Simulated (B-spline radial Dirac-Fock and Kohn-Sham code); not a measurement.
# Compton profile of Cf⁷⁴⁺

System: Cf⁷⁴⁺ in the configuration [Ar] 3d6.

Method: the impulse approximation on Dirac-Fock orbitals of the configuration average with a finite nucleus. Computed with a radial finite-basis atomic code. pz is in atomic units of momentum; subshell profiles are per electron, for a selection of subshells; open shells are spread over both j values by their weights.

| pz | J total | J 2p1/2 | J 3s1/2 | J 3p3/2 | J 3d5/2 |
| --- | --- | --- | --- | --- | --- |
| 0 | 0.5601 | 0.0114 | 0.0502 | 0.0328 | 0.0218 |
| 1 | 0.5587 | 0.0114 | 0.0496 | 0.0328 | 0.0218 |
| 1.2 | 0.5581 | 0.0114 | 0.0493 | 0.0328 | 0.0218 |
| 1.4 | 0.5574 | 0.0114 | 0.0490 | 0.0328 | 0.0218 |
| 1.6 | 0.5566 | 0.0114 | 0.0487 | 0.0328 | 0.0218 |
| 1.8 | 0.5556 | 0.0114 | 0.0482 | 0.0328 | 0.0218 |
| 2 | 0.5546 | 0.0114 | 0.0478 | 0.0328 | 0.0218 |
| 2.5 | 0.5514 | 0.0114 | 0.0465 | 0.0327 | 0.0218 |
| 3 | 0.5476 | 0.0114 | 0.0449 | 0.0327 | 0.0218 |
| 4 | 0.5378 | 0.0114 | 0.0412 | 0.0324 | 0.0218 |
| 5 | 0.5253 | 0.0114 | 0.0368 | 0.0319 | 0.0218 |
| 7 | 0.4922 | 0.0114 | 0.0275 | 0.0298 | 0.0217 |
| 10 | 0.4272 | 0.0113 | 0.0152 | 0.0240 | 0.0210 |
| 15 | 0.3075 | 0.0110 | 0.00550 | 0.0119 | 0.0177 |
| 20 | 0.2114 | 0.0102 | 0.00421 | 0.00437 | 0.0123 |
| 30 | 0.1062 | 0.00793 | 0.00301 | 0.00164 | 0.00412 |
| 40 | 0.05831 | 0.00539 | 0.00103 | 0.00146 | 0.00114 |
| 60 | 0.02137 | 0.00210 | 0.000143 | 0.000502 | 9.81e-05 |
| 100 | 0.005470 | 0.000341 | 0.000102 | 4.28e-05 | 2.10e-06 |

J(0) = 0.5601. The 3p3/2 subshell gives the largest part, 23 %.

Mean momentum ⟨p⟩ by subshell (a.u.): 1s1/2 127, 2s1/2 45.1, 2p1/2 58.1, 2p3/2 44.8, 3s1/2 23.1, 3p1/2 27.3, 3p3/2 23.5, 3d3/2 27.9, 3d5/2 26.8.
